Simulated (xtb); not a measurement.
C7H8, charge +1, doublet, at a GFN2-xTB geometry (a state made from the parent by changing its charge; the spin is typed, not shown lowest). Base run: GFN0-xTB (xtb).

Geometry (Å):
```xyz
15

C      1.1749    -0.4777     0.6435
C      0.7881     0.8138     0.8597
C     -0.2727     1.1409    -0.1648
C     -1.3258     0.2494     0.4501
C     -0.9390    -1.0422     0.2338
C      0.3676    -0.9973    -0.5229
C      0.1873     0.2832    -1.3565
H      1.8823    -1.0603     1.2077
H      1.1204     1.4837     1.6337
H     -0.5204     2.1831    -0.3227
H     -2.1860     0.6008     0.9930
H     -1.4242    -1.9432     0.5670
H      0.7040    -1.9054    -1.0073
H     -0.5738     0.1845    -2.1282
H      1.1162     0.6358    -1.8007
```
Charge +1, spin multiplicity 2.
All else is at xtb's defaults.
Base energy -17.38568 Eh.

The base run was repeated with changes; each row names its change, and settings that it needs were set with it.

| change | ΔE vs base (kcal/mol) |
|---|---|
| base | 0.000 |
| etemp = 3000 | -1.59 |
| etemp = 10000 | -36.41 |
| acc = 30 | 0.000 |
